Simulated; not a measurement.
Values are calculated unless marked as measured or tabulated.
The zinc ion Zn7+, 23 electrons, occupied as [Ar] 3d5. Level of theory: scalar-relativistic Kohn-Sham, PBEsol, spin-polarised, spherical densities, finite nucleus; open shells are filled with parallel spins first; Fermi nuclear charge, rms radius 3.9283 fm (a radial shooting solver on a logarithmic mesh with Libxc functionals).

Local quantities along the radius. ELF = 1/(1 + alpha^2) is the electron localisation function; alpha = (tau - tau_W)/tau_unif compares the Pauli kinetic energy density with that of the uniform gas (summed over spins); s = |grad rho|/(2 (3 pi^2)^(1/3) rho^(4/3)) is the reduced gradient. tau is taken from the large components.

r (bohr)    ELF    alpha       s
0.001676  1.000  0.01786  0.5341
0.002114  1.000  0.01793  0.5045
0.002666  1.000  0.01828  0.4827
0.003362  1.000  0.01897  0.4675
0.00424   1.000  0.02007  0.4583
0.005305  1.000  0.02168  0.4546
0.00669   0.999  0.02411  0.4559
0.008437  0.999  0.02773  0.4628
0.01064   0.999  0.03320  0.4757
0.01342   0.998  0.04179  0.4958
0.01692   0.997  0.05594  0.5246
0.02134   0.994  0.08072  0.5640
0.02691   0.984   0.1275  0.6159
0.03394   0.953   0.2225  0.6795
0.04246   0.852   0.4161  0.7413
0.05355   0.599   0.8190  0.7654
0.06753   0.343    1.385  0.6680
0.08517   0.301    1.524  0.4471
0.1074    0.478    1.046  0.3015
0.1355    0.714   0.6329  0.3249
0.1708    0.811   0.4828  0.4493
0.2154    0.746   0.5828  0.6240
0.2717    0.415    1.187  0.7419
0.3399    0.212    1.931  0.5043
0.4286    0.434    1.143  0.2252
0.5406    0.747   0.5820  0.3142
0.6817    0.812   0.4810  0.5372
0.8597    0.738   0.5965  0.8772
1.084     0.485    1.030   1.493
1.367     0.146    2.421   2.796
1.724     0.017    7.679   5.997
2.175     0.001    33.86   15.52

On this mesh the ELF has minima near r = 0.076, 0.34 bohr, which separate the shells, and maxima near 0.17 (0.81), 0.68 (0.81).

Run time: the calculation behind this took 0.17 s (wall time) on one thread (processor not recorded).
